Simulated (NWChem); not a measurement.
```csv
,SMILES,formula,geometry optimised at
A,C=C=CCN,C4H7N,PBE0/def2-SVP
B,C1[O][GeH2][O]1,CH4GeO2,B3LYP/6-31G* (spherical d)
C,O[C]([GeH3])=O,CH4GeO2,B3LYP/6-31G* (spherical d)
D,C1(=O)CC(C1)=O,C4H4O2,B3LYP/6-31G* (spherical d)
```

**Question.** Rank by dipole moment, lowest first, as NWChem gives it at M06-2X/def2-TZVP. Flexible species stand in one conformer each, which need not be the lowest.

**Answer.** D (0.00 D), A (1.03 D), C (1.49 D), B (1.78 D)
